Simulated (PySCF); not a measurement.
Isomers of C3H6CuNS (singlet state). Computed with PBE0-D3(BJ)/def2-SVP geometry optimisation, gas phase in PySCF. Energies are electronic, without zero-point or thermal terms, for one conformer each. No frequencies were run at this level. Point groups hold within 0.08 Å.

Problem. Order them by energy at this level, lowest first, and give relative energies in kcal/mol.
A. `CC#[N]->[Cu][S]C` (Cu(NCMe)(SMe))
B. Cu(SMe2)(CN), `C[S](C)->[Cu][C]#N`
C. Cu(CNMe)(SMe), `C[N+]#[C-]->[Cu][S]C`

Solution. A (0.0), B (11.9), C (12.7).

Neighbours under 2.5 kcal/mol apart (C[S](C)->[Cu][C]#N and C[N+]#[C-]->[Cu][S]C) can change places with a better method, another conformer or zero-point energy.

```tsv
SMILES	E (Eh)	E rel (kcal/mol)	dipole (D)	point group	A, B, C (MHz)
CC#[N]->[Cu][S]C	-2210.35777	0.0	10.32	near Cs	12240, 694.7, 663.0
C[S](C)->[Cu][C]#N	-2210.33877	11.9	10.55	Cs	5692, 964.9, 893.4
C[N+]#[C-]->[Cu][S]C	-2210.33746	12.7	9.46	Cs	11877, 693.9, 661.1
```

Problem. How do the relative energies change in single points at B3LYP/pcSseg-1 (pcSseg-2 on Cu) (no added dispersion term) on the same geometries?

Solution. 
```csv
SMILES,PBE0-D3(BJ)/def2-SVP (kcal/mol),B3LYP/pcSseg-1 (pcSseg-2 on Cu) (kcal/mol),shift
CC#[N]->[Cu][S]C,0.0,0.0,0.0
C[S](C)->[Cu][C]#N,11.9,12.1,+0.2
C[N+]#[C-]->[Cu][S]C,12.7,13.9,+1.2
```

Each column counts from its own lowest isomer. The order is unchanged; the largest shift is 1.2 kcal/mol.

Wall-clock times with 12 atoms in the input: B3LYP/pcSseg-1 Cu:pcSseg-2 NMR shielding (3 runs), 19 to 35 s each; PBE0-D3(BJ)/def2-SVP geometry optimisation (3 runs), 69 to 83 s each. They ran on one thread of Arm Neoverse V1 or Intel Xeon 6975P-C. Each time covers all that its run computed. The hosts were shared, so the times are rough.
